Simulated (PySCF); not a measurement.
Species: Pt(CS)(CO)3, C₄O₃PtS (singlet state).
SMILES: `[O+]#[C-]->[Pt](<-[C-]#[O+])(<-[C-]#[O+])<-[C-]#[S+]`

The closed-shell ground state was solved at several levels (PySCF, density fitting, gas phase). Geometry: PBE0-D3(BJ)/def2-SVP; no solvent, vibrations or thermal averaging. Atoms past krypton carry effective core potentials; spin–orbit coupling is left out.

| level | basis functions | HOMO (eV) | LUMO (eV) | gap (eV) | dipole (D) |
| --- | --- | --- | --- | --- | --- |
| KT2/pcSseg-1 (def2-TZVP on Pt) | 183 | -6.55 | -2.91 | 3.64 | 0.66 |
| PBE0/pcSseg-1 (def2-TZVP on Pt) | 183 | -7.43 | -2.05 | 5.38 | 0.62 |

Problem. Estimate the row for wB97X-D/def2-SVPD, a basis of 211 functions; the other rows only guide the guess.

Solution. HOMO -9.09 eV, LUMO -0.43 eV, gap 8.66 eV, dipole 0.67 D.

Problem. Over all these levels, which gives the widest orbital gap and which the narrowest?

Solution. wB97X-D/def2-SVPD (range-separated hybrid) has the widest, 8.66 eV, and KT2/pcSseg-1 (def2-TZVP on Pt) (GGA) the narrowest, 3.64 eV. Functional and basis both differ between the two, so the spread mixes both effects.

Problem. How far do the dipole and the HOMO energy spread over the levels?

Solution. The dipole runs from 0.62 to 0.67 D (mean 0.65 D) and the HOMO from -9.09 to -6.55 eV.

Wall-clock times with 9 atoms in the input: KT2/pcSseg-1 Pt:def2-TZVP NMR shielding, 23 s; PBE0/pcSseg-1 Pt:def2-TZVP NMR shielding, 26 s; TDDFT wB97X-D/def2-SVPD, 3.5 min. They ran on one thread of Intel Xeon 6975P-C. Each time covers all that its run computed. The hosts were shared with other jobs, which can slow a run.
